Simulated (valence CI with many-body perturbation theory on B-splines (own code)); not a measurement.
Energy levels of Ts LXXVIII

Method: relativistic CI+MBPT: four valence electrons over a frozen Dirac-Fock core [Kr], radial functions for each j: 7 s, 7 p, 8 d, 6 f, 4 g, 1 h, with the one-electron correlation potential Σ1 (screened to all orders), the two-electron term Σ2, the three-electron term Σ3, Breit, model QED; selected single and double excitations, second order for the rest, scaled by the run's own slope (own B-spline code, finite nucleus).

No measured spectrum was set against this ion. As an estimate, large intervals hold to a few tenths of a per cent, small ones and those within an open d or f shell to about a per cent. Excitations out of the core, of the other parity, are not computed and may begin above about 271 eV (a cautious bound); beyond it only levels of the ground parity were kept, without lifetimes. The start configuration was taken from a lighter ion of the sequence.

Levels 1 to 19 of 19, with energies above the lowest level, (4d3/2^4) J=0. "Leading %" is the weight of the configuration and term that name the level; weights of strongly mixed levels are sums over their largest components and can fall short. In the jj column 3d3/2^4 stands for four electrons in 3d with j = 3/2.

| No. | Configuration | Term | J | E (× 10³ cm⁻¹) | Leading % | g | Leading jj |
| --- | --- | --- | --- | --- | --- | --- | --- |
| 1 | 4d4 | 3P | 0 | 0.00 | 62 |  | 4d3/2^4 (100 %) |
| 2 | 4d4 | 5D | 1 | 1534.1 | 51 | 1.488 | 4d3/2^3 4d5/2 (100 %) |
| 3 | 4d4 | 1G | 4 | 1607.8 | 28 | 1.040 | 4d3/2^3 4d5/2 (100 %) |
| 4 | 4d4 | 1D | 2 | 1634.3 | 23 | 1.156 | 4d3/2^3 4d5/2 (100 %) |
| 5 | 4d4 | 3F | 3 | 1650.3 | 33 | 1.076 | 4d3/2^3 4d5/2 (100 %) |
| 6 | 4d4 | 5D | 2 | 3115.2 | 63 | 1.362 | 4d3/2^2 4d5/2^2 (100 %) |
| 7 | 4d4 | 5D | 0 | 3122.3 | 68 |  | 4d3/2^2 4d5/2^2 (100 %) |
| 8 | 4d4 | 3H | 4 | 3142.2 | 41 | 1.120 | 4d3/2^2 4d5/2^2 (100 %) |
| 9 | 4d4 | 5D | 3 | 3152.9 | 45 | 1.194 | 4d3/2^2 4d5/2^2 (100 %) |
| 10 | 4d4 | 3H | 5 | 3172.9 | 65 | 1.078 | 4d3/2^2 4d5/2^2 (100 %) |
| 11 | 4d4 | 1I | 6 | 3192.9 | 58 | 1.055 | 4d3/2^2 4d5/2^2 (100 %) |
| 12 | 4d4 | 3D | 1 | 3209.6 | 48 | 1.001 | 4d3/2^2 4d5/2^2 (100 %) |
| 13 | 4d4 | 3F | 3 | 3218.3 | 45 | 1.021 | 4d3/2^2 4d5/2^2 (100 %) |
| 14 | 4d4 | 3G | 4 | 3229.9 | 48 | 1.027 | 4d3/2^2 4d5/2^2 (100 %) |
| 15 | 4d4 | 3F | 2 | 3239.9 | 35 | 1.054 | 4d3/2^2 4d5/2^2 (100 %) |
| 16 | 4d4 | 3F | 2 | 3314.7 | 57 | 0.938 | 4d3/2^2 4d5/2^2 (100 %) |
| 17 | 4d4 | 3F | 4 | 3344.7 | 63 | 1.158 | 4d3/2^2 4d5/2^2 (100 %) |
| 18 | 4d4 | 1D | 2 | 3429.8 | 58 | 1.062 | 4d3/2^2 4d5/2^2 (99 %) |
| 19 | 4d4 | 1S | 0 | 3539.3 | 65 |  | 4d3/2^2 4d5/2^2 (99 %) |

The ionisation energy to 4d3 2D_3/2 of the next ion comes out as 6341.4 eV. All 19 levels together are meant to be complete up to 2187.4 × 10³ cm⁻¹.

The calculation behind this took 37 s on one thread of Intel Xeon at 2.3 GHz. The host was shared, so the time is rough.
